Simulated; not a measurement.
An input meant for [VO(NH3)4]2+ (VN4OH12²⁺) (charge 2, doublet; atoms displaced at random, 0.08 Å in each coordinate).

```yaml
crystal:
  periodic: [false, false, false]
  atoms:
    - {symbol: V, position_ang: [-0.090774, -0.148103, 0.344327]}
    - {symbol: O, position_ang: [0.037507, 0.085296, 2.036243]}
    - {symbol: N, position_ang: [2.107463, 0.003093, 0.054138]}
    - {symbol: H, position_ang: [2.740293, 0.662547, 0.624855]}
    - {symbol: H, position_ang: [2.321778, 0.387213, -0.905826]}
    - {symbol: H, position_ang: [2.589618, -0.874322, 0.045967]}
    - {symbol: N, position_ang: [0.092020, 2.221246, -0.166335]}
    - {symbol: H, position_ang: [-0.437187, 2.360200, -1.072402]}
    - {symbol: H, position_ang: [0.929438, 2.548580, -0.086813]}
    - {symbol: H, position_ang: [-0.562811, 2.598041, 0.618058]}
    - {symbol: N, position_ang: [-1.990623, 0.021340, -0.099137]}
    - {symbol: H, position_ang: [-2.640129, 0.807618, 0.110291]}
    - {symbol: H, position_ang: [-2.677387, -0.552386, 0.723927]}
    - {symbol: H, position_ang: [-2.482481, -0.268165, -1.119460]}
    - {symbol: N, position_ang: [-0.157595, -2.084989, -0.104255]}
    - {symbol: H, position_ang: [-0.935809, -2.540222, -0.111497]}
    - {symbol: H, position_ang: [0.436122, -2.716363, 0.618184]}
    - {symbol: H, position_ang: [0.406278, -2.508728, -0.898898]}
basis:
  gaussian: {orbitals: aug-cc-pVDZ}
total_charge: 2
magnetization: {spin_polarized: true, initial_magnetization: 1}
hamiltonian: {xc: {name: M06-2X}, dispersion: d3bj}
output: {forces: true}
```

```sh
$ dft run in.yaml --threads 4 --pin off --events-out ev --progress --plain --max-ram 8704MiB
```

Output, abridged:

```
Error: YAML parse error: error: line 26 column 19: hamiltonian.xc: no functional is named "M06-2X"; the names, which are not case-sensitive, are SVWN5, SPW92, PBE, PBE0, PBEsol, revPBE, revPBE0, RPBE, rPW86-PBE, HSE06, wPBEh, LC-wPBE, HISS, HF, BLYP, B3LYP, B3LYP5, BHLYP, CAM-B3LYP, r2SCAN, r2SCANh, r2SCAN0, r2SCAN50, B97, wB97, wB97X, wB97X-V, B97M-V, wB97M-V, B2PLYP, B2GP-PLYP, PBE0-DH, PBE-QIDH
24 | total_charge: 2
25 | magnetization: {spin_polarized: true, initial_magnetization: 1}
26 | hamiltonian: {xc: {name: M06-2X}, dispersion: d3bj}
27 | output: {forces: true}
```

Task: What is wrong with this run?

Result: The method's name isn't one that the program takes here. The input was rejected before any iteration.

Cost: the run behind this (18 atoms in its input) lasted 0.05 s of wall time on 4 threads of Intel Xeon Platinum 8259CL. The host was shared with other jobs. The program was a development build.
